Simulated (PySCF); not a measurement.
**Ions at one geometry of [Hf(Cp)Cl2]+**

PySCF 2.14.0, RKS PBE0, Hf def2-SVP with ECP60, C def2-SVP, H def2-SVP, Cl def2-SVP; non-relativistic Hamiltonian with scalar-relativistic core potentials where named; density fitting; no spin-orbit coupling; singlets restricted, open shells unrestricted. The geometry is relaxed for charge +1, singlet, vacuum:

```xyz
13

Hf    0.0012    0.1864   -0.2335
C     1.1707    0.3448    1.9316
C     0.0627    1.2344    1.9777
C    -1.1323    0.4621    1.9389
C    -0.7643   -0.8983    1.8135
C     0.6630   -0.9709    1.8045
H     2.2259    0.6229    1.9556
H     0.1193    2.3218    2.0789
H    -2.1533    0.8473    1.9709
H    -1.4515   -1.7454    1.7620
H     1.2595   -1.8842    1.7483
Cl    1.9397   -0.2671   -1.4023
Cl   -1.9405   -0.2537   -1.4017
```

Energies count from the relaxed state; an electron taken off or put on is at rest in vacuum. Charges and spins are Mulliken's.

| state | energy (eV) | spin squared | charge on Hf1 (e) | spin on Hf1 (e) | dipole about the centre of mass (D) |
| --- | --- | --- | --- | --- | --- |
| charge +1, singlet, vacuum | 0.00 | 0.00 | 1.09 | 0.00 | 4.28 |
| charge 0, doublet, vacuum | -6.76 | 0.75 | 0.66 | 1.01 | 3.08 |

Task: What does the state charge +2, doublet, vacuum give?

Result: energy (eV) 14.42, spin squared 0.76, charge on Hf1 (e) 1.15, spin on Hf1 (e) -0.04, dipole about the centre of mass (D) 7.57.

With an electron taken off (doublet) the charges change, summed by element, by Hf +0.06 e, C +0.30 e, H +0.32 e, Cl +0.32 e. The vertical ionisation energy is 14.42 eV, against −ε(HOMO) = 12.64 eV of the relaxed state. The level lies 1.8 eV too high, as is usual for semilocal functionals and global hybrids, which keep a self-interaction error.

With an electron put on (doublet) the charges change, summed by element, by Hf -0.43 e, C -0.05 e, H -0.26 e, Cl -0.26 e. The vertical electron affinity is 6.76 eV, against −ε(LUMO) = 8.27 eV of the relaxed state.

Open shells may have lower solutions than those found.

No frequency check is given that shows the relaxed geometry to be a minimum.

Time and hardware: 4 timed runs behind this (inputs of 13 atoms) needed 17 s to 5.9 min of wall time each, on 4 threads of AMD EPYC (Zen 3). The hosts were shared, so the times are rough.
